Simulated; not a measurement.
Reactions of C2H5Cl2Ga (`ClC(Cl)[CH2][GaH2]`).

Gas-phase electronic energies from the program, PBE0-D4/def2-TZVP geometries. CCSD(T)/CBS adds triple-zeta CCSD(T) − MP2 to the extrapolated MP2 energy (def2 sets, frozen cores). This one scheme is used for every species. DFT in def2-TZVPP. Elements past krypton have def2 core potentials. For Ga, I, Se outer-core shells are correlated without core-valence functions, which leaves a few kJ/mol of doubt a bond. Scalar relativity is left out up to krypton. One conformer a species, not always the lowest. Close contacts that the SMILES don't draw, and that count in the energies: Ga···Cl 2.80 Å in `ClC(Cl)[CH2][GaH2]`; Ga···S 2.62 Å in `S[CH2][GaH2]`; Ga···O 2.10 Å in `[CH3][Al]([OH])[Se][GaH2]`.

| reaction | ωB97M-V (eV) |
| --- | --- |
| `ClC(Cl)[CH2][GaH2]` + H₂S → `S[CH2][GaH2]` + `ClCCl` | 0.25 |
| `ClC(Cl)[CH2][GaH2]` + HI → `ClC(Cl)I` + `[CH3][GaH2]` | 0.52 |
| `ClC(Cl)[CH2][GaH2]` + ethylene → `C=[CH][GaH2]` + `CC(Cl)Cl` | -0.05 |
| `ClC(Cl)[CH2][GaH2]` + `[CH3][Al]([OH])[SeH]` → `[CH3][Al]([OH])[Se][GaH2]` + `CC(Cl)Cl` | -1.67 |
| `ClC(Cl)[CH2][GaH2]` + HCl → `ClCC(Cl)Cl` + `[GaH3]` | 0.66 |
| `ClC(Cl)[CH2][GaH2]` + H₂ → `CC(Cl)Cl` + `[GaH3]` | -0.28 |
| `ClC(Cl)[CH2][GaH2]` → `Cl[C]Cl` + `[CH3][GaH2]` | 3.26 |

Give the CCSD(T)/CBS values in the same order. (Estimate.)

The program gave: 0.23, 0.46, -0.05, -1.67, 0.74, -0.20, 3.29 eV.

Largest T1 diagnostic: 0.020, for `Cl[C]Cl`.

Wall-clock times of runs on species here: PBE0-D4/def2-TZVP vibrational analysis (17 runs), 0.15 s to 4.3 min each. They ran on 2 to 4 threads of various AMD EPYC and Arm Neoverse processors (where recorded), plus one NVIDIA H100 GPU for one of the runs. Some shared hosts and GPUs; development build.
